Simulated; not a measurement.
Gas-phase electronic energies from the program, PBE0-D4/def2-TZVP geometries. CBS: MP2 limit from def2 TZ/QZ plus the TZ coupled-cluster correction, frozen cores. This one scheme is used for every species. Functionals use def2-TZVPP. B3LYP here is the variant with VWN-RPA as its local correlation; programs differ in this. One conformer a species, not always the lowest.

Consider the ligand exchange at the Si–S bond: `CS[Si](Cl)(Cl)Cl` + `C=CS` → `C=CS[Si](Cl)(Cl)Cl` + CH₃SH.

Problem. Is it downhill or uphill in electronic energy at CCSD(T)/CBS, and by how much? (Best estimate.)

Solution. Computed: Uphill: ΔE = +2.5 kcal/mol.

Problem. What do these levels give: r2SCAN, B3LYP, SCS-MP2/def2-TZVPP, SCS-MP2/def2-QZVPP, HF/CBS(def2), MP2/CBS(def2)? (Best estimate.)

Solution. Computed: r2SCAN 3.1, B3LYP 3.4, SCS-MP2/def2-TZVPP 2.3, SCS-MP2/def2-QZVPP 2.5, HF/CBS(def2) 3.6, MP2/CBS(def2) 2.4 kcal/mol.

Largest T1 diagnostic among the species: 0.012.

In def2-TZVPP, CCSD(T) changes the Hartree–Fock value by −1.4 kcal/mol (the triples alone add −0.3 kcal/mol) and MP2 changes it by −1.4 kcal/mol. The D4 term adds −1.1 kcal/mol with B3LYP and −0.7 kcal/mol with PBE0; it sums over pairs of atoms, weighted by their polarisabilities, and B3LYP, whose exchange is more repulsive, gets the larger term.

Wall-clock times of runs on species here (6 to 10 atoms): PBE0-D4/def2-TZVPP single point (4 runs), 0.35 to 6.5 s each on 2 to 4 threads, plus one NVIDIA H100 GPU for one of the runs; CCSD(T)/def2-QZVPP single point (2 runs), 14 s to 5.6 min each on 4 threads. They ran on various AMD EPYC, Arm Neoverse and Intel Xeon processors. The hosts and some GPUs were shared, so the times are rough. The program was a development build.
